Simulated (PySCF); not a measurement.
Caution: the highest occupied level lies above zero, a sign of self-interaction error and of too few diffuse functions. This singlet lies 1.23 eV below the relaxed triplet at the level frozen-core SC-NEVPT2@CASSCF(2e,2o)/aug-cc-pVTZ.

Cartesian coordinates (Å):
```xyz
6

C      2.3917     0.1758    -0.5949
N      1.3535    -0.0865    -0.1175
B      0.1164    -0.4922     0.5961
N     -0.9969     0.0068    -0.1288
H     -0.9288     0.5499    -0.9886
H     -1.9360    -0.1538     0.1789
```
Charge -1, spin multiplicity 1.

Q: What is the computed HOMO and total energy (PBE-D3(BJ)/def2-TZVPD // PBE0-D3(BJ)/def2-TZVPD in PySCF)?

A: 
| Property | Value |
|---|---|
| HOMO | 1.34 eV |
| total energy | -173.5042 Ha |
